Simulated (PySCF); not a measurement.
**Finite-field polarisability of Te⁺ (tellurium, charge +1)**

[Kr] 4d10 5s2 5p3, high-spin 4S determinant. All numbers are calculated (PySCF 2.14, scalar relativity through the core potential, in def2-QZVPPD with the def2 core potential (28 electrons) (8s7p5d4f1g, 91 functions)). Frozen: 4s2 4p6 4d10. Energy changes in a uniform field (μhartree):

```csv
axis,F (au),HF,MP2,CCSD,CCSD(T)
x,0.003,-100.624,-99.799,-99.990,-100.035
x,0.006,-402.585,-399.287,-400.049,-400.230
```

Task: Derive α along x at CCSD(T) from the two fields.

Result: With ΔE = −αF²/2 − γF⁴/24, α = −(16 ΔE(F) − ΔE(2F))/(6F²) = 22.23 bohr³.

Task: And the mean polarisability at each level?

Result: HF 22.36, MP2 22.18, CCSD 22.22, CCSD(T) 22.23 bohr³.
